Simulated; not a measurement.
Pulling on the Al1–H2 bond in AlH5O2 (SMILES O.[OH][AlH2]) (multiplicity 1 held, fragments rigid). Energies count from the point at 1.584 Å.
Geometry at that point (charge 0, multiplicity 1):
| atom | x (Å) | y (Å) | z (Å) |
|---|---|---|---|
| Al | 0.6369 | -0.3381 | -0.2165 |
| H | 1.1816 | -1.6142 | 0.5474 |
| H | 1.6371 | 0.6731 | -0.9246 |
| O | -0.9788 | -0.4324 | -0.8683 |
| H | -1.4064 | -1.2539 | -1.1093 |
| O | -0.1270 | 0.9155 | 1.1627 |
| H | -1.0434 | 0.9007 | 0.8291 |
| H | 0.1975 | 1.8242 | 1.1170 |

Signs of static correlation in cc-pV(T+d)Z, with CASSCF(2,2), from runs.

```
R (Å)  T1 of restricted CCSD  largest double amplitude of restricted CCSD  weight of the CASSCF reference in MRCISD  CASSCF natural occupations
-----  ---------------------  -------------------------------------------  ----------------------------------------  --------------------------
1.267                  0.010                                        0.022                                     0.890                   1.99 0.01
1.426                  0.010                                        0.023                                     0.890                   1.99 0.01
1.584                  0.010                                        0.020                                     0.890                   1.98 0.02
1.742                  0.010                                        0.030                                     0.890                   1.97 0.03
1.901                  0.011                                        0.033                                     0.890                   1.96 0.04
2.138                  0.012                                        0.039                                     0.890                   1.94 0.06
2.376                  0.013                                   (withheld)                                     0.891                   1.91 0.09
2.772                  0.019                                        0.194                                     0.891                   1.83 0.17
3.168                  0.031                                        0.307                                     0.892                   1.70 0.30
3.643                  0.053                                   (withheld)                                     0.892                   1.50 0.50
4.277                  0.085                                        0.734                                     0.893                   1.26 0.74
5.068                  0.111                                        0.997                                     0.893                   1.10 0.90
```

Q: Some entries are withheld; supply them.

A: 
- 2.376, largest double amplitude of restricted CCSD: 0.066
- 3.643, largest double amplitude of restricted CCSD: 0.472

Doubts at one or more of the structures used: a restricted determinant that unrestricted orbitals would lower (R-CCSD(T)/cc-pV(T+d)Z); other coupled-cluster roots lie near (R-CCSD(T)/cc-pV(T+d)Z); T1 above 0.05 (R-CCSD(T)/cc-pV(T+d)Z).
